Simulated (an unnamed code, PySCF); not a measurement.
Gas-phase reaction 2 R1 → P1 + P2, each structure at its B3LYP-D3(BJ)/def2-TZVP stationary point, reached from a drawn start (curvature not checked).
P1, Br4MoO (SMILES [O]=[Mo]([Br])([Br])([Br])[Br]) (charge 0, multiplicity 1, Z-matrix in Å and degrees):
```
Mo
O 1 1.6505
Br 1 2.4665 2 103.92
Br 1 2.4665 2 103.92 3 90.00
Br 1 2.4665 2 103.94 4 -180.00
Br 1 2.4665 2 103.94 4 90.00
```
R1, Br3MoO (SMILES [O]=[Mo]([Br])([Br])[Br]) (charge 0, multiplicity 2):
```xyz
5

Mo     0.02768     0.16705     0.16476
O      1.13889     1.02980     1.04361
Br     1.36266    -1.26155    -1.25255
Br    -1.25647     1.46920    -1.40838
Br    -1.27276    -1.40450     1.45266
```
P2, Br2MoO (SMILES [O]=[Mo]([Br])[Br]) (charge 0, multiplicity 3):
```xyz
4

Mo     0.1952    -0.0009    -0.0033
O      1.8525    -0.0080    -0.0335
Br    -1.0149     2.1069     0.0119
Br    -1.0327    -2.0979     0.0249
```

P less R. No zero-point or thermal terms; singlets are restricted closed shells; open shells are unrestricted; no spin–orbit coupling. The spin states of the d-block species are the ones drawn and need not be the lowest.

Cores are frozen in the correlated methods. In cc and def2 sets filled d and f shells under p-block atoms count as core. CBS: X⁻³ extrapolation of the correlation energy, Hartree–Fock from the larger set.

The values were computed with the unnamed code (Gaussian basis) for Hartree–Fock, density functionals and correlated methods; PySCF for the D3/D4 terms. Each number belongs to the level named beside it. Elements past Kr take the def2 small-core potentials, without spin–orbit coupling.

| level | reaction energy (kcal/mol) |
|---|---|
| HF/def2-SVP | 37.97 |
| BLYP-D4/def2-TZVPP | 31.67 |
| revPBE/def2-TZVPP | 29.92 |
| PBE0-D3(BJ)/def2-TZVPP | 32.84 |
| BHLYP/def2-TZVPP | 38.88 |
| wB97M-V/def2-TZVPP | 35.44 |
| MP2/CBS(def2-TZVPP, def2-QZVPP) | 29.44 |
| SCS-MP2/def2-SVP | … |
| CCSD/def2-SVP | … |

**Question.** Some entries are withheld; supply them.

**Answer.** 
- SCS-MP2/def2-SVP, reaction energy (kcal/mol): 21.57
- CCSD/def2-SVP, reaction energy (kcal/mol): 34.37

Doubts at one or more of the structures used: a spin-contaminated determinant (HF/def2-SVP, MP2/CBS(def2-TZVPP, def2-QZVPP), SCS-MP2/def2-SVP, CCSD/def2-SVP).

The unnamed code is an electronic-structure program.
